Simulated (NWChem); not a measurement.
AlH2OF3; SMILES of its parts O.[F][Al]([F])[F]

```xyz
7

Al     0.1750    -0.0559    -0.1837
F      1.7906    -0.4233    -0.1562
F     -0.8991    -1.3062    -0.4367
F     -0.2661     1.4628    -0.7124
O     -0.3672     0.2512     1.6627
H     -0.7216     1.1480     1.7595
H     -1.0681    -0.3706     1.9101
```
Atoms are numbered in this order, from 1.

Program: NWChem. Pople sets run with spherical d functions. Coordinates come from a PBE0/def2-SVP optimisation. Core excitations by TDA in a window of 1s orbitals, non-relativistic and unshifted: absolute energies depend strongly on the exact-exchange share.

For level Al K edge, BHandHLYP/6-311G**:

```yaml
first 1s excitation (eV): 1547.4
```

Q: What are these values for level Al K edge, PBE/6-311G**?

A: 
| Item | Value |
|---|---|
| first 1s excitation (eV) | 1505.4 |
